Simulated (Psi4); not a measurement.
ClCs (SMILES [Cl][Cs]), singlet, at a GFN2-xTB geometry (such geometries of metal compounds can be far from the true shape) (core potentials on Cs), with bond 2-1 at 1.25 times its length.

Psi4 was given this input:
```
memory 2 GB

molecule {
0 1
  Cs   -0.00000000   -0.00000000   -0.68024263
  Cl    0.00000000    0.00000000    2.92104189
}

set basis def2-sv(p)
set reference uhf
set stability_analysis follow
set scf_type pk

energy('scf')
print_variables()
```

Question: What does this run give for the total energy, nuclear repulsion energy, dipole moment, number of basis functions?

Answer: 
- total energy: -479.275866 Ha
- nuclear repulsion energy: 22.4820 Eh
- dipole moment: 14.21 D
- number of basis functions: 42
